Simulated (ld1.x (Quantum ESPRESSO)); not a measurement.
# Transferability test, PAW potential for Fr (Z = 87)

```json
{"Element": "Fr", "Generator": "ld1.x (Quantum ESPRESSO) 7.5", "Type": "PAW", "Functional": "LDA (PZ)", "Relativity": "non-relativistic", "Frozen core": "[Xe] 4f14 5d10", "Valence charge": "9", "Reference configuration": "6s2 6p6 6d0.5 7s0.5 7p0", "Partial waves": "6s (bound): rcut 2.55, rcutus 3.20 bohr; 7s (bound): rcut 2.55, rcutus 3.20 bohr; 6p (bound): rcut 3.25, rcutus 3.70 bohr; 7p (bound, empty): rcut 3.25, rcutus 3.70 bohr; 6d (bound): rcut 3.20, rcutus 3.50 bohr; 6d channel at 2.15 Ry: rcut 3.20, rcutus 3.50 bohr", "Local potential": "all-electron potential smoothed inside 3.45 bohr (lloc = -1)", "Core correction": "a·sin(br)/r model core, default radius (ld1.x builds one for every PAW set, though the input has nlcc=.false.)", "Augmentation charge": "BESSEL, radius 1.95 bohr"}
```

Energies are relative to the spin-unpolarised reference configuration 6s2 6p6 6d0.5 7s0.5 7p0; without spin polarisation the order of configurations can differ from experiment. Not all tests gave a result: test run stopped at test 5 of 9 (negative rho).

Its overlap operator is not positive definite in a basis up to 400 Ry (lowest eigenvalue p -2.19, d -2.29), so the file is unfit for use: the generalised eigenproblem breaks down once the basis is large enough, and its test numbers describe a broken file.

| valence configuration | charge | ΔE all-electron (eV) | error AE − PS (meV) |
| --- | --- | --- | --- |
| 6s2 6p6 6d0 7s1 7p0 | 0 | -0.594 | +0.2 |
| 6s2 6p6 6d0 7s0 7p0 | +1 | 3.108 | +0.3 |
| 6s2 6p6 6d0 7s0.5 7p0 | +0.5 | 0.850 | +0.2 |
| 6s2 6p5 6d0 7s1 7p0 | +1 | 16.090 | -263 |

Levels in the configuration 6s2 6p6 6d0 7s0 7p0:

```csv
level,all-electron (eV),pseudo (eV)
6s,-27.765,-27.760
6p,-17.497,-17.497
```

The ghost test of this file was not conclusive.

Timing: the calculation behind this took 1.9 s of wall time on one thread (processor not recorded).
